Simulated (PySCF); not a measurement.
Computed spin Hamiltonian

Compound: C₇H₆ClS (doublet state).
SMILES with atom numbers: `[CH3:1]/[C:2]([Cl:3])=[C:4]/[c:5]1[cH:6][cH:7][cH:8][s:9]1` (hydrogens: H10, H11, H12 on C1; H13 on C6; H14 on C7; H15 on C8)

Level of theory: UKS B3LYP, pcH-1 on C Cl H S, non-relativistic, mean-field spin-orbit, GIAO in PySCF 2.14.0. Isolated species at its GFN2-xTB geometry, gas phase. Couplings are sensitive to structure, and on GFN2-xTB geometries they can be far from those on DFT ones. The SCF solution wasn't tested for stability. ⟨S²⟩ is 0.778 where a pure state has 0.75.

```json
{
 "g1, g2, g3": "2.00180, 2.00293, 2.00443",
 "g_iso": "2.00305",
 "Form of g": "rhombic: the two nearest values differ by 43 % of g3 − g1",
 "⟨S²⟩": "0.7779 (exact 0.7500)",
 "Total energy": "-1128.68706 Eh",
 "Basis functions": "305"
}
```

Hyperfine couplings atom by atom, in 10⁻⁴ cm⁻¹; T1 to T3 are the principal values of the dipolar part (1 × 10⁻⁴ cm⁻¹ = 2.998 MHz):

| atom | isotope | a_iso | of which spin–orbit | T1 | T2 | T3 | Mulliken spin population |
| --- | --- | --- | --- | --- | --- | --- | --- |
| C1 | 13C | 9.3 | 0.0 | -0.9 | -0.7 | 1.6 | 0.02 |
| C2 | 13C | -0.8 | 0.0 | -3.2 | 0.8 | 2.4 | -0.07 |
| Cl3 | 35Cl | 11.1 | 0.2 | -6.0 | -5.5 | 11.5 | 0.08 |
| C4 | 13C | 18.3 | -0.1 | -16.7 | -12.8 | 29.4 | 0.55 |
| C5 | 13C | -13.3 | 0.0 | -7.5 | 2.9 | 4.6 | -0.18 |
| C6 | 13C | 11.5 | 0.0 | -9.4 | -9.4 | 18.8 | 0.36 |
| C7 | 13C | -8.7 | 0.0 | -5.4 | 2.4 | 3.0 | -0.14 |
| C8 | 13C | 10.9 | 0.0 | -9.9 | -9.5 | 19.4 | 0.34 |
| S9 | 33S | 1.1 | 0.0 | -3.1 | -1.7 | 4.9 | 0.06 |
| H10 | 1H | -0.3 | 0.0 | -0.5 | -0.3 | 0.8 | 0.00 |
| H11 | 1H | -0.5 | 0.0 | -0.5 | -0.3 | 0.8 | 0.00 |
| H12 | 1H | 0.7 | 0.0 | -1.1 | -0.4 | 1.5 | 0.00 |
| H13 | 1H | -7.9 | 0.0 | -4.0 | -0.5 | 4.5 | -0.02 |
| H14 | 1H | 2.1 | 0.0 | -1.0 | -0.1 | 1.1 | 0.00 |
| H15 | 1H | -7.9 | 0.0 | -4.8 | -0.2 | 5.0 | -0.02 |

The Mulliken spin populations are largest on C4 (+0.55), C6 (+0.36), C8 (+0.34) and C5 (-0.18). Three atoms exceed +0.15.

The SMILES `C/C(Cl)=[C]/c1cccs1` draws the unpaired electron on C4, whose computed spin population is only +0.55.

Axes: g1 points within 9° of the C8–S9 bond and g3 points within 5° of the C6–H13 bond.

Under fast tumbling the dipolar parts average out, and these isotropic splittings remain: 1 × 35Cl (Cl3, I = 3/2, 4 lines) with 1.19 mT, 1 × 1H (H13, I = 1/2, 2 lines) with 0.85 mT, 1 × 1H (H15, I = 1/2, 2 lines) with 0.84 mT and 1 × 1H (H14, I = 1/2, 2 lines) with 0.23 mT.

Main isotope only: 35Cl (natural samples also hold 24 % 37Cl, magnetic too, which adds its own pattern).

The 13C coupling of C4 (55.0 MHz) shows only in satellite lines or after enrichment, since that isotope makes up about 1.07 % of natural carbon.

β density exceeds α density at some nuclei, such as C5 (-0.0355), C7 (-0.0232) and H13 (-0.0053), spin density in bohr⁻³. In a single determinant that takes different orbitals for the two spins, that is spin polarisation.

Hardware: an Arm Neoverse V1 with one thread, shared host. Cost: 3.0 min wall (with the writing of density and orbital grids), 1.1 GiB resident at most.
